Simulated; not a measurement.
`N[SiH2]N[SiH2]O` + `C=C` → `C=C[SiH2]N[SiH2]O` + NH₃  (formal exchange of groups at the Si–N bond)

Gas-phase electronic energies from the program, PBE0-D4/def2-TZVP geometries. CBS: MP2 limit from def2 TZ/QZ plus the TZ coupled-cluster correction, frozen cores. This one scheme is used for every species. One conformer a species, not always the lowest.

```csv
species,CCSD(T)/CBS(def2) energy (Eh)
`N[SiH2]N[SiH2]O`,-767.69273
`C=C`,-78.48111
`C=C[SiH2]N[SiH2]O`,-789.64304
NH₃,-56.50880
```

Task: Work out ΔE.

Result: ΔE = (-789.64304) + (-56.50880) − (-767.69273) − (-78.48111) = 0.02200 Eh = +57.8 kJ/mol.

Largest T1 diagnostic among the species: 0.011.

In def2-TZVPP, CCSD(T) changes the Hartree–Fock value by −15.9 kJ/mol (the triples alone add −3.0 kJ/mol) and MP2 changes it by −16.3 kJ/mol. The D4 term adds −9.4 kJ/mol with B3LYP and −5.5 kJ/mol with PBE0; it sums over pairs of atoms, weighted by their polarisabilities, and B3LYP, whose exchange is more repulsive, gets the larger term.

B3LYP here is the variant with VWN-RPA as its local correlation; programs differ in this.

Wall times of runs on species here: PBE0-D4/def2-TZVP relaxation (4 runs), 2.4 s to 1.7 min each. They ran on 2 to 4 threads of AMD EPYC 7R13 or Arm Neoverse V1, plus one NVIDIA H100 GPU for one of the runs. Shared hosts and GPUs; development build.
